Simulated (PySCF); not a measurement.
C6H4Cl, charge +1, singlet, at a GFN2-xTB geometry (a state made from the parent by changing its charge).

The PySCF input:
```python
from pyscf import gto, scf, dft

mol = gto.M(
    atom='''
Cl   -1.221671    1.772237    0.108305
C    -0.251780    0.365249    0.022321
C    -0.858377   -0.890493   -0.030481
C    -0.087569   -2.070234   -0.101888
C     1.186773   -1.721612   -0.105211
C     1.967008   -0.656206   -0.064731
C     1.138642    0.483922    0.005635
H    -1.934188   -1.003036   -0.018605
H    -0.534896   -3.049297   -0.143472
H     3.041946   -0.587596   -0.078785
H     1.627361    1.448141    0.045806
''',
    basis='def2-svp',
    charge=1,
    spin=0,
    verbose=4,
)

mf = dft.RKS(mol)
mf.xc = 'pbe'
mf = mf.density_fit(auxbasis='def2-universal-jkfit')
mf.kernel()
mf.analyze()
```

Task: What is the computed total energy (DF-PBE/def2-SVP in PySCF)?

Result: -690.0516 Eh

Task: What HOMO energy does DF-PBE/def2-SVP give?

Result: -11.51 eV

Task: Estimate the number of basis functions that DF-PBE/def2-SVP returns for this input.

Result: 122

Task: What HOMO-LUMO gap does DF-PBE/def2-SVP give?

Result: 0.50 eV

Task: Give the nuclear repulsion energy at the level DF-PBE/def2-SVP.

Result: 308.8019 Eh
